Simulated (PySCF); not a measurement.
In(H)(OH)2(SH2) (H5InO2S), SMILES S.[OH][InH][OH] (of its parts, which are bonded in the computed structure), neutral, multiplicity 1.

Coordinates come from a B3LYP-D3(BJ)/def2-SVP optimisation. The structure was generated by enumeration; whether it is a known compound was not checked. The def2 effective core potentials stand for the cores of In; spin–orbit coupling is left out. Other conformers were not sampled.

Computed with B3LYP-D3(BJ)/def2-SVP in PySCF.

Frequencies are harmonic and unscaled.

| mode | ν (cm⁻¹) | IR (km/mol) | Raman (Å⁴/amu) | depolarisation | moving atoms (share of kinetic energy) |
|---|---|---|---|---|---|
| 1 | 26 | 0.6 | 0.8 | 0.75 | O 64 %, S 19 %, H 13 % |
| 2 | 126 | 32.4 | 2.7 | 0.65 | S 34 %, O 29 %, In 29 %, H 8 % |
| 3 | 134 | 32.0 | 1.6 | 0.75 | S 48 %, O 39 %, H 11 % |
| 4 | 155 | 10.6 | 2.0 | 0.55 | O 77 %, In 13 %, H 11 % |
| 5 | 200 | 0.7 | 2.1 | 0.75 | H 94 % |
| 6 | 229 | 93.0 | 0.6 | 0.66 | H 90 % |
| 7 | 342 | 1.8 | 2.1 | 0.75 | H 91 % |
| 8 | 417 | 75.0 | 21.7 | 0.65 | H 91 % |
| 9 | 417 | 104.3 | 22.3 | 0.75 | H 91 % |
| 10 | 484 | 50.5 | 4.4 | 0.75 | H 96 % |
| 11 | 486 | 199.8 | 14.5 | 0.60 | H 95 % |
| 12 | 567 | 29.7 | 19.2 | 0.02 | O 87 %, In 10 % |
| 13 | 577 | 54.0 | 8.8 | 0.75 | O 79 %, In 13 % |
| 14 | 757 | 27.9 | 1.0 | 0.75 | H 93 % |
| 15 | 790 | 127.0 | 0.9 | 0.52 | H 92 % |
| 16 | 1226 | 1.8 | 11.4 | 0.74 | H 97 % |
| 17 | 1803 | 152.2 | 250.2 | 0.19 | H 99 % |
| 18 | 2566 | 61.4 | 117.4 | 0.03 | H 97 % |
| 19 | 2574 | 42.4 | 50.2 | 0.75 | H 97 % |
| 20 | 3834 | 60.1 | 41.1 | 0.75 | H 94 % |
| 21 | 3834 | 3.2 | 242.4 | 0.21 | H 94 % |
